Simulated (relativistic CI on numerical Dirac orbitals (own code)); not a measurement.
Method of calculation: Dirac-Coulomb-Breit CI, separate exchange-only KLI orbitals for each configuration, model QED, unscaled Slater integrals (own radial code, finite nucleus).

The strongest absorption lines from the ground level of an ion, among the configurations computed and to levels below about 1560 eV (vacuum wavelength in Å, gf): 11.317 (0.77), 17.471 (0.0068), 17.535 (0.007), 22.055 (0.87), 22.423 (1.2), 22.685 (0.32), 24.263 (0.0092), 35.258 (0.014).

Task: Which ion is it?
A. Rn⁶⁵⁺
B. Cm⁷⁵⁺
C. Pa⁷⁰⁺
D. Rn⁶⁷⁺

Result: A. Rn⁶⁵⁺ has 21 electrons and the ground level 3s2.3p6.3d3 2D_3/2; the strongest line goes to 3s2.3p5.3d4 2F°_5/2. The pattern of lines fixes the number of electrons, and along that sequence the line energies rise steadily with the charge (about as its square where n changes within one kind of shell, about linearly where n is kept but much faster in heavy ions where fine structure, which grows about as Z⁴, sets the gap, and irregularly where shells cross), which fixes Z. Configurations outside the model, such as inner-shell arrays, can give stronger lines. At this charge energies of transitions that change n are usually good to better than 1 %, and those within a shell (Δn = 0) to a few per cent.

LS names give the leading component of a level, which can be under half, so a name can repeat, a term be missing and a line seem to break the LS rules.

The calculation behind this took 0.97 s (wall time) on one thread of Intel Xeon 6975P-C (Granite Rapids). The host was shared with other jobs.
